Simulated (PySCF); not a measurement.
A PySCF script (with the pyscf-properties extension) for the NMR shieldings of SMILES C=[C]([GeH3])[Si@H]1C[SiH2]C1=O, C₄H₁₀GeOSi₂, on a GFN2-xTB geometry:

```python
import basis_set_exchange as bse
import numpy as np
from pyscf import gto, dft
from pyscf.prop import nmr

atoms = """
C     1.625723   -1.751945   -1.108088
C     1.290427   -0.539440   -0.683618
Ge    2.399796    0.388525    0.659193
Si   -0.241746    0.392960   -1.236321
C    -1.987105   -0.411218   -1.153590
Si   -2.671274    0.690028    0.268926
C    -0.817405    1.248882    0.409329
O    -0.121994    1.564623    1.349102
H     1.037543   -2.304184   -1.828377
H     2.516475   -2.251458   -0.750716
H     3.778592   -0.215517    0.530608
H     1.976062    0.144833    2.065154
H     2.521197    1.845371    0.373461
H    -0.004686    1.264350   -2.389362
H    -1.960871   -1.468465   -0.897796
H    -2.546915   -0.340263   -2.081998
H    -3.544975    1.757234   -0.211793
H    -3.257602   -0.007997    1.409469
"""
names = dict.fromkeys(["C", "Ge", "Si", "O", "H"], "pcSseg-1")
basis = {el: gto.basis.parse(bse.get_basis(n, elements=[el], fmt="nwchem")) for el, n in names.items()}
mol = gto.M(atom=atoms, basis=basis, charge=0, verbose=0)
mf = dft.RKS(mol, xc="PBE0")
mf.grids.level = 2
mf.grids.alignment = dft.numint.BLKSIZE   # the property module wants whole blocks of grid points
mf.conv_tol = 1e-9
mf.kernel()

calc = nmr.RKS(mf)   # GIAO
C = mf.mo_coeff
Co = C[:, mf.mo_occ > 0]
resp = mf.gen_response(singlet=True, hermi=2)
def vind(x):   # induced exchange potential for any number of trial vectors
    d = np.einsum("pi,xij,qj->xpq", C, 2 * x.reshape(-1, C.shape[1], Co.shape[1]), Co, optimize=True)
    return np.einsum("xpq,pi,qj->xij", resp(d - d.transpose(0, 2, 1)), C, Co, optimize=True).ravel()
mo1, _ = nmr.rhf.solve_mo1(calc, with_cphf=vind)
sigma = calc.kernel(mo1)
for i, s in enumerate(sigma):   # ppm
    w = np.linalg.eigvalsh((s + s.T) / 2)
    print("%2d %-2s iso %8.1f  s11 %8.1f  s22 %8.1f  s33 %8.1f" % (i, mol.atom_pure_symbol(i), w.mean(), *w))
```

Task: What does it print?

Result: 
```
 0 C  iso     30.3  s11    -93.5  s22     29.9  s33    154.5
 1 C  iso     36.0  s11    -59.6  s22     -4.9  s33    172.3
 2 Ge iso   1540.7  s11   1435.7  s22   1528.6  s33   1657.7
 3 Si iso    353.8  s11    210.8  s22    369.9  s33    480.7
 4 C  iso    193.9  s11    183.2  s22    193.5  s33    205.0
 5 Si iso    372.5  s11    236.7  s22    375.0  s33    505.6
 6 C  iso   -136.7  s11   -353.9  s22   -117.0  s33     60.7
 7 O  iso   -813.7  s11  -2247.9  s22   -528.2  s33    335.0
 8 H  iso     24.8  s11     21.4  s22     23.3  s33     29.7
 9 H  iso     24.7  s11     21.4  s22     23.1  s33     29.7
10 H  iso     28.0  s11     21.4  s22     23.4  s33     39.2
11 H  iso     27.5  s11     21.8  s22     22.3  s33     38.4
12 H  iso     27.6  s11     21.7  s22     23.1  s33     38.1
13 H  iso     25.8  s11     22.8  s22     25.2  s33     29.4
14 H  iso     30.9  s11     26.0  s22     28.7  s33     38.0
15 H  iso     30.8  s11     25.9  s22     27.8  s33     38.6
16 H  iso     26.4  s11     23.5  s22     24.3  s33     31.4
17 H  iso     26.6  s11     22.5  s22     25.1  s33     32.2
```

These numbers come from an equivalent density-fitted implementation of the same equations, which agrees with the script to about 0.01 ppm for H and up to a few tenths of a ppm for heavy atoms, so last digits may differ.

Relativistic effects, spin–orbit coupling among them, are left out; they matter for Ge and for the light atoms bonded to it.

Size and cost of the density-fitted run: 224 basis functions, 3.2 min wall time on 1 thread of an Intel Xeon, shared host; peak memory 1.1 GiB.
